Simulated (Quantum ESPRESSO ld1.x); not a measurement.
Values are calculated unless marked as measured or tabulated.
Species: No2+. Configuration: [Rn] 5f14 (the NIST ground configuration). Code: ld1.x of Quantum ESPRESSO 7.5. Model: scalar-relativistic Kohn-Sham, exchange-only LDA, spin-polarised, spherical densities, point nucleus.

Unscreened Slater integrals over Kohn-Sham orbitals (hartree). They are taken over the spin-up orbitals. Empty in this configuration: 6d, 7s.

F0(6d,6d): 0.34020
F2(6d,6d): 0.17669
F4(6d,6d): 0.11562
F0(6d,7s): 0.30663
G2(6d,7s): 0.13191
F0(6d,5f): 0.43207
F2(6d,5f): 0.11943
F4(6d,5f): 0.059329
G1(6d,5f): 0.063345
G3(6d,5f): 0.046525
G5(6d,5f): 0.034708
F0(6d,6p): 0.41103
F2(6d,6p): 0.18032
G1(6d,6p): 0.18868
G3(6d,6p): 0.11669
F0(7s,7s): 0.28637
F0(7s,5f): 0.36159
G3(7s,5f): 0.020885
F0(7s,6p): 0.34747
G1(7s,6p): 0.042216
F0(5f,5f): 0.87197
F2(5f,5f): 0.42631
F4(5f,5f): 0.27700
F6(5f,5f): 0.20302
F0(5f,6p): 0.66360
F2(5f,6p): 0.28075
G2(5f,6p): 0.17812
G4(5f,6p): 0.13099
F0(6p,6p): 0.57916
F2(6p,6p): 0.31492

Timing: the calculation behind this took 1.5 s on one thread (processor not recorded).
